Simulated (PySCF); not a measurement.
Choosing a molecule for a target property.

All species are isolated and taken at one optimised geometry, non-relativistic unless stated. Electronic properties by PySCF.

The conformers computed, where there is a choice (atom-mapped SMILES and torsion angles):
- `[CH3:1][C:2](=[S:3])[O:4][CH2:5][C:6]([CH3:7])([CH3:8])[CH3:9]`: C1–C2–O4–C5 179°, C2–O4–C5–C6 180°, O4–C5–C6–C7 180°
- `[CH3:1][CH:2]([CH3:3])[n+:4]1[cH:5][cH:6][nH:7][cH:8]1`: C1–C2–N4–C5 118°
- `[CH3:1][O:2][Si:3]([O:4][CH3:5])([O:6][CH3:7])[O:8][CH3:9]`: C1–O2–Si3–O4 46°, O2–Si3–O4–C5 -169°, O2–Si3–O6–C7 -44°, O2–Si3–O8–C9 -71°
- `[CH3:1][S@@:2](=[O:3])[C@H:4]1[SiH2:5][O:6][Si@@H:7]1[O:8][SiH3:9]`: C1–S2–C4–Si5 -166°, O6–Si7–O8–Si9 3°

Question: Wanted: HOMO energy below -10 eV (PBE0/pcSseg-1) and HOMO–LUMO gap above 6.7 eV (PBE0/pcSseg-1), at GFN2-xTB geometries. Which candidate meets both?
A. `C[S@@](=O)[C@H]1[SiH2]O[Si@@H]1O[SiH3]`
B. `CC(=S)OCC(C)(C)C`
C. `C=C1CC1(C#N)C#N`
D. `CO[Si](OC)(OC)OC`
E. `N#Cc1ccncc1`
F. `CC(C)[n+]1cc[nH]c1`

Answer: F. Computed values:
```csv
species,HOMO energy,HOMO–LUMO gap
CC(C)[n+]1cc[nH]c1,-12.31 eV,7.16 eV
C=C1CC1(C#N)C#N,-9.02 eV,7.70 eV
N#Cc1ccncc1,-8.10 eV,5.89 eV
CO[Si](OC)(OC)OC,-7.95 eV,9.30 eV
C[S@@](=O)[C@H]1[SiH2]O[Si@@H]1O[SiH3],-6.61 eV,6.25 eV
CC(=S)OCC(C)(C)C,-6.38 eV,5.25 eV
```

Question: Wanted: dipole moment below 3 D (PBE0/pcSseg-1) and smallest rotational constant above 1.2 GHz (GFN2-xTB), at GFN2-xTB geometries. Which candidate meets both?
A. `C[S@@](=O)[C@H]1[SiH2]O[Si@@H]1O[SiH3]`
B. `CO[Si](OC)(OC)OC`
C. `C=C1CC1(C#N)C#N`
D. `CC(=S)OCC(C)(C)C`
E. `N#CC1=CC=NC=C1`

Answer: E. Computed values:
| species | dipole moment | smallest rotational constant |
| --- | --- | --- |
| CO[Si](OC)(OC)OC | 0.08 D | 1.144 GHz |
| N#CC1=CC=NC=C1 | 2.00 D | 1.247 GHz |
| CC(=S)OCC(C)(C)C | 2.58 D | 0.642 GHz |
| C[S@@](=O)[C@H]1[SiH2]O[Si@@H]1O[SiH3] | 4.07 D | 0.464 GHz |
| C=C1CC1(C#N)C#N | 5.08 D | 1.427 GHz |

Timing: 6 timed runs behind this (PBE0/pcSseg-1 NMR shielding; inputs of 12 to 23 atoms) needed 12 to 81 s of wall time each (median 38 s), on one thread of various Arm Neoverse and Intel Xeon processors (where recorded). Some hosts were shared with other jobs.
